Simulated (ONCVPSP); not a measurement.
## Building the ONCV potential for zinc (PBE, fully relativistic).

Zn (Z = 30), optimised norm-conserving Vanderbilt (ONCV), made with ONCVPSP 4.0.1 (PBE, fully relativistic). Core [Ar] 3d10, reference 4s1.5 (charge +0.5). Waves: 4s: rc 2.25 bohr, ncon 3, nbas 7, qcut 3.4 1/bohr, 2 projectors, debl 3.9 Ha; p scattering state at 0.22 Ha: rc 2.15 bohr, ncon 5, nbas 8, qcut 3.9 1/bohr, 2 projectors, debl 1 Ha. Local part: polynomial inside 1.45 bohr (lpopt 5, dvloc0 0 Ha). Core correction: Teter function, fcfact 3.5, rcfact 1.5.

Open shells are filled in proportion to 2j + 1.

In the p channel the program set the typed energies aside and used 0.050, 1.050 Ha (j = l + 1/2; the other j can differ).

All-electron outer shells of the reference configuration (PBE, scalar-relativistic, ld1.x):

```json
{"shell": "3d", "level (eV)": "-14.74", "outermost node (bohr)": "–", "outermost maximum (bohr)": "0.57"}
{"shell": "4s", "level (eV)": "-9.84", "outermost node (bohr)": "0.85", "outermost maximum (bohr)": "2.04"}
```

Results:

| Property | Result |
| --- | --- |
| Cutoffs needed | 4.7 Ha and 9.4 Ha (the cutoffs (Ha) at which the residual kinetic energy of the hardest occupied pseudo-wave falls to 1 and 0.1 mHa per electron) The cutoffs count occupied waves only; projector 2 of the s channel, the hardest unoccupied one, needs 36 Ha at the loose tolerance. |
| Ghost test | no bound ghost flagged; GHOST(+) flagged for s at 104.2 eV |
| Largest excitation error | -45 meV (all-electron minus pseudo) for 4s0 4p2, out of 4 test configurations |
| rms error of d²Exc/dni dnj | 22.86 mHa without and 2.36 mHa with the model core |

Generation and tests took about 3.4 s on one core of a shared server CPU.
